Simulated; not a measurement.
Someone proposes this structure and relaxes it. [Ru(O)4]+, multiplicity 2.

```xyz
5

Ru    -0.0091     0.0100    -0.0032
O      1.1333     0.6194    -0.9281
O      0.6929    -0.8222     1.1757
O     -0.9394    -0.9808    -0.8655
O     -0.8777     1.1736     0.6211
```
Charge +1, spin multiplicity 2.

**Question.** What does the optimisation end at, by PBE0/def2-TZVP with def2 ECPs, unrestricted?

**Answer.** After 8 energy evaluations the energy has fallen by 25.1 kcal/mol and the intended bonds are there, in a shape that is tetrahedral. The end point (C2v): minimum.

Final geometry:
```xyz
5

Ru     0.0108     0.0790    -0.0141
O      1.1787     0.6906    -0.9833
O      0.6796    -0.9451     1.2123
O     -0.9572    -1.0885    -0.8506
O     -0.9119     1.2639     0.6357
```

No other multiplicity that converged ends lower. <S²> is 1.01 against 0.75 for a pure state. Spin–orbit coupling is left out, which matters for heavy atoms. Bonds are judged by distance (1.2 times the sum of covalent radii, 1.32 for bridging hydrogen, 1.5 where pieces are held stiffly; atoms across a flat four-ring of two O, N, S or halogen bridges, and doubly bridged s-block atoms, are not joined).
